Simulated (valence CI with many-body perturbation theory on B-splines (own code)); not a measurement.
Values are calculated unless marked as measured or tabulated.
**Ra⁷⁴⁺: input, log and results**

Level of theory: relativistic CI+MBPT: four valence electrons over a frozen Dirac-Fock core [Ne], radial functions for each j: 11 s, 11 p, 10 d, 8 f, 5 g, 2 h, with the one-electron correlation potential Σ1 (screened to all orders), the two-electron term Σ2, the three-electron term Σ3, Breit, model QED; selected single and double excitations, second order for the rest, scaled by the run's own slope (own B-spline code, finite nucleus).

Command, and the settings that its task file holds:

```sh
python run_cv.py task.json out
```

```
atom Ra  Z=88  mass_number=226  rms_radius_fm=5.7211
core [Ne]
valence 3s2 3p2
avg = 1
basis = M
breit = 1
cap = 32000
capref = 2000
cscale = 1
de = 0.0
dress = 0
eps = 2e-08
extrap = 1
h = 0.27
hh = 1
l2 = 3
lcore = 6
maxit = 60
n2 = 5
natural = 1
nlev = 150
nno = [5, 5, 5, 4, 2, 1]
nroot = 36
nsp = [6, 6, 5, 4, 3, 1]
pt2 = 1
qed = 1
rpa = 1
s1 = 1
s2 = 1
s3 = 1
screen = 1
tol = 2e-05
whole = 1
```

(1) Roughly how long does this run take on one core of Arm Neoverse V2, and how much memory?

Log. The first blocks belong to the next ion, which gives the ionisation energy. Fields: 2J, parity (1 odd), roots, reference size, generating configurations, candidates as configurations/state functions, variational space P, stored matrix elements, Davidson steps; e2 is the range of second-order energies in hartree. The first line gives the box (bohr), its intervals, the orbitals and the steps of their self-consistent field. Window is the range of levels sought, series limit the energy at which the first omitted orbital would enter, core excitation an estimate of the first excitation out of the core, left out the lowest levels not solved, and shifts from estimates the range by which levels moved from their first estimate, all in cm⁻¹.

```
rmax 2.5 intervals 56 orbitals 83 references ['3s2 3p2', '3s2 3p 3d', '3s 3p3', '3s2 3d2', '3s 3p2 3d'] scf 2 t 0.8
2J=1 par=1 roots 2 ref 37 generators 3 cand 4466/6636 P 2102/3147 nnz 1.9e+06 it 5
2J=1 par=1 roots 2 ref 37 generators 6 cand 3744/5782 P 2579/3911 nnz 2.7e+06 it 4
   second order: generators 8 cand 3267/5018 e2 -0.00001 -0.00000
reference levels 1212, estimated 410, window 26305220 1/cm; series limit 69519046, core excitation 95480538
2J=0 par=0 roots 13 ref 61 generators 15 cand 16694/29520 P 4168/6400 nnz 2.8e+06 it 5
2J=0 par=0 roots 13 ref 61 generators 22 cand 14244/25678 P 13428/22633 nnz 2.9e+07 it 5
   second order: generators 27 cand 16020/35799 e2 -0.00003 -0.00000
2J=2 par=0 roots 18 ref 125 generators 16 cand 20729/84459 P 1992/6399 nnz 4.4e+06 it 5
2J=2 par=0 roots 18 ref 125 generators 19 cand 19654/81054 P 8435/32000 nnz 6.9e+07 it 9
   second order: generators 23 cand 20663/103010 e2 -0.00071 -0.00023
2J=4 par=0 roots 27 ref 164 generators 25 cand 22172/120515 P 1864/6399 nnz 4.6e+06 it 6
2J=4 par=0 roots 27 ref 164 generators 28 cand 21454/118405 P 7640/31997 nnz 6.7e+07 it 7
   second order: generators 36 cand 29346/212850 e2 -0.00306 -0.00076
2J=4 par=1 roots 25 ref 164 generators 20 cand 22214/120758 P 1708/6399 nnz 4.6e+06 it 6
2J=4 par=1 roots 25 ref 164 generators 25 cand 21478/118090 P 7271/31999 nnz 7e+07 it 8
   second order: generators 28 cand 23638/164084 e2 -0.00464 -0.00075
2J=2 par=1 roots 23 ref 134 generators 20 cand 20730/84675 P 2155/6399 nnz 4e+06 it 5
2J=2 par=1 roots 23 ref 134 generators 25 cand 19623/81419 P 9049/31995 nnz 6.4e+07 it 8
   second order: generators 32 cand 24706/130635 e2 -0.00226 -0.00045
2J=6 par=1 roots 19 ref 138 generators 15 cand 22480/133748 P 1798/6395 nnz 4.5e+06 it 8
2J=6 par=1 roots 19 ref 138 generators 20 cand 21481/130426 P 7126/31993 nnz 7e+07 it 8
   second order: generators 27 cand 28361/226699 e2 -0.00349 -0.00123
2J=6 par=0 roots 16 ref 123 generators 12 cand 22496/133483 P 1562/6400 nnz 5e+06 it 5
2J=6 par=0 roots 16 ref 123 generators 15 cand 21640/130145 P 6406/31995 nnz 7.5e+07 it 7
   second order: generators 21 cand 25961/197957 e2 -0.00216 -0.00094
2J=0 par=1 roots 10 ref 50 generators 12 cand 16622/29154 P 3973/6399 nnz 3.1e+06 it 4
2J=0 par=1 roots 10 ref 50 generators 17 cand 14269/25304 P 13372/23808 nnz 3.4e+07 it 5
   second order: generators 18 cand 9201/17927 e2 -0.00003 -0.00000
2J=8 par=1 roots 12 ref 86 generators 9 cand 21291/124626 P 1708/6400 nnz 4.5e+06 it 5
...
2J=10 par=0 roots 3 ref 28 generators 8 cand 16195/95534 P 6459/31983 nnz 8.6e+07 it 5
   second order: generators 9 cand 11685/69950 e2 -0.00052 -0.00015
2J=10 par=1 roots 4 ref 39 generators 5 cand 16104/95473 P 2058/6398 nnz 4.3e+06 it 5
2J=10 par=1 roots 4 ref 39 generators 9 cand 16097/95664 P 6744/31997 nnz 8.1e+07 it 8
   second order: generators 10 cand 11411/70065 e2 -0.00056 -0.00025
2J=12 par=1 roots 1 ref 12 generators 2 cand 8449/51222 P 2054/6400 nnz 5.1e+06 it 4
2J=12 par=1 roots 1 ref 12 generators 2 cand 7352/47333 P 4343/19538 nnz 4.6e+07 it 4
   second order: generators 4 cand 13327/80258 e2 -0.00010 -0.00010
left out: unestimated 38179167, estimated 27859636, shifts from estimates -22 to 198
operators 0.8
```

The Davidson iterations converged.

The last digits are not significant, and no measured levels were compared; by estimate large intervals hold to a few tenths of a per cent, small ones and those within an open d or f shell to about a per cent. Among the levels kept, up to 590 cm⁻¹ of a level comes from second order outside the variational space, and about a tenth of that is noise between levels of different J, which matters for small intervals.

* Valence energy: -1549.606 hartree
* Ionisation energy: 10188 eV (NIST: 10190 ± 90 eV (theoretical))
* Reference configurations for the orbitals: 3s2 3p2, 3s2 3p 3d, 3s 3p3, 3s2 3d2, 3s 3p2 3d
* Radial orbitals: 83
* Box radius: 2.513 bohr
* Largest variational space: 32000
* Lowest levels: (3s^2 3p1/2^2) J=0 0.0, (3s^2 3p1/2 3p3/2) J=1 821.4, (3s^2 3p1/2 3p3/2) J=2 832.5, (3s 3p1/2^2 3p3/2) J=2 1047.8, (3s 3p1/2^2 3p3/2) J=1 1078.8, (3s^2 3p1/2 3d3/2) J=2 1095.6, (3s^2 3p1/2 3d3/2) J=1 1155.6, (3s^2 3p1/2 3d5/2) J=2 1301.9, (3s^2 3p1/2 3d5/2) J=3 1304.4, (3s 3p1/2^2 3d3/2) J=1 1327.7, (3s 3p1/2^2 3d3/2) J=2 1337.3, (3s 3p1/2^2 3d5/2) J=3 1528.2, (3s 3p1/2^2 3d5/2) J=2 1545.9, (3s^2 3p3/2^2) J=2 1663.5 eV

Levels are named by their leading jj configuration (3d3/2^4 stands for four electrons in 3d with j = 3/2), which in mixed levels can hold well under half, so a name can repeat and another be missing.

Results:

(1) 110 s on 1 thread of Arm Neoverse V2, on a shared host, peak memory 0.93 GiB.
